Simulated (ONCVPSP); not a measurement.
**Scattering properties, ONCV potential for technetium**

Tc (Z = 43), optimised norm-conserving Vanderbilt (ONCV), made with ONCVPSP 4.0.1 (PBE, scalar-relativistic). Core [Ar] 3d10, reference 4s2 4p6 4d5 5s2. Waves: 4s+5s: rc 1.40 bohr, ncon 4, nbas 7, qcut 9 1/bohr, 2 projectors; 4p: rc 1.20 bohr, ncon 4, nbas 8, qcut 7.5 1/bohr, 2 projectors, debl 1 Ha; 4d: rc 2.15 bohr, ncon 5, nbas 10, qcut 5.8 1/bohr, 2 projectors, debl 0.9 Ha. Local part: polynomial inside 1.10 bohr (lpopt 5, dvloc0 0 Ha). Core correction: Teter function, fcfact 1.5, rcfact 1.25.

In the p channel the program set the typed energies aside and used -1.666, 0.250 Ha.

The phase is arctan(r·R′/R) of the radial function R(r), unwrapped; energies in Ha, scanned from -4 to 5 Ha. A pole is an energy at which the radial function vanishes at the test radius. The pseudo phase is shifted by a multiple of π to meet the all-electron one at the reference energy, and phase errors are pseudo minus all-electron; the curves can meet again beyond the range given. Levels narrower than the energy grid can be missing from the lists of poles.

For each channel, where are the poles, and over which energies does the pseudopotential scatter like the atom?

| channel | radius (bohr) | reference energy (Ha) | poles, all-electron | poles, pseudo | unbroken range about the reference energy with phases within 0.05 rad | phase error 1 Ha above the reference energy (rad) |
| --- | --- | --- | --- | --- | --- | --- |
| s | 1.42 | -0.19 | -1.29 | -1.29 | the whole range | -0.000 |
| p | 1.22 | -1.67 | 2.19 | 2.18 | the whole range | -0.000 |
| d | 2.18 | -0.24 | 0.20, 4.69 | 0.20, 4.87 | the whole range | +0.000 |

Phases in the d channel:

```json
{"E (Ha)": "-3.98", "all-electron": "1.373", "pseudo": "1.373"}
{"E (Ha)": "-3.50", "all-electron": "1.355", "pseudo": "1.355"}
{"E (Ha)": "-3.02", "all-electron": "1.333", "pseudo": "1.333"}
{"E (Ha)": "-2.54", "all-electron": "1.302", "pseudo": "1.302"}
{"E (Ha)": "-2.06", "all-electron": "1.256", "pseudo": "1.257"}
{"E (Ha)": "-1.58", "all-electron": "1.177", "pseudo": "1.177"}
{"E (Ha)": "-1.10", "all-electron": "0.991", "pseudo": "0.992"}
{"E (Ha)": "-0.62", "all-electron": "0.130", "pseudo": "0.130"}
{"E (Ha)": "-0.14", "all-electron": "-1.315", "pseudo": "-1.315"}
{"E (Ha)": "0.34", "all-electron": "-1.634", "pseudo": "-1.634"}
{"E (Ha)": "0.82", "all-electron": "-1.822", "pseudo": "-1.822"}
{"E (Ha)": "1.30", "all-electron": "-2.113", "pseudo": "-2.112"}
{"E (Ha)": "1.78", "all-electron": "-3.023", "pseudo": "-3.013"}
{"E (Ha)": "2.26", "all-electron": "-4.100", "pseudo": "-4.090"}
{"E (Ha)": "2.74", "all-electron": "-4.418", "pseudo": "-4.411"}
{"E (Ha)": "3.22", "all-electron": "-4.546", "pseudo": "-4.540"}
{"E (Ha)": "3.70", "all-electron": "-4.619", "pseudo": "-4.611"}
{"E (Ha)": "4.18", "all-electron": "-4.669", "pseudo": "-4.660"}
{"E (Ha)": "4.66", "all-electron": "-4.710", "pseudo": "-4.698"}
```

Timing: the ONCVPSP run behind this took 3.2 s (wall time) on one thread (processor not recorded).
